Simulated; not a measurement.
Question: Neutral uranium: order these configurations by energy. Method: scalar-relativistic Kohn-Sham, LDA (Slater exchange, Perdew-Wang correlation), spin-polarised, spherical densities, finite nucleus; Fermi nuclear charge, rms radius of each element as measured or else 0.836 A^(1/3) + 0.57 fm; computed with a radial shooting solver on a logarithmic mesh with Libxc functionals. Open shells are filled with parallel spins first. [Rn] 5f3 6d1 7s1 7p1; [Rn] 5f3 6d1 7s2; [Rn] 5f3 6d2 7s1; [Rn] 5f3 7s2 7p1; [Rn] 5f4 6d1 7s1; [Rn] 5f4 7s1 7p1; [Rn] 5f4 7s2.

Answer: From the lowest, in eV above it: [Rn] 5f4 7s2 0.000; [Rn] 5f3 6d1 7s2 0.414; [Rn] 5f3 6d2 7s1 1.375; [Rn] 5f4 6d1 7s1 1.454; [Rn] 5f3 7s2 7p1 2.259; [Rn] 5f4 7s1 7p1 2.319; [Rn] 5f3 6d1 7s1 7p1 2.850.

Timing: 7 timed runs behind this needed 0.44 to 5.5 s of wall time each (median 0.58 s), on one thread (processor not recorded).
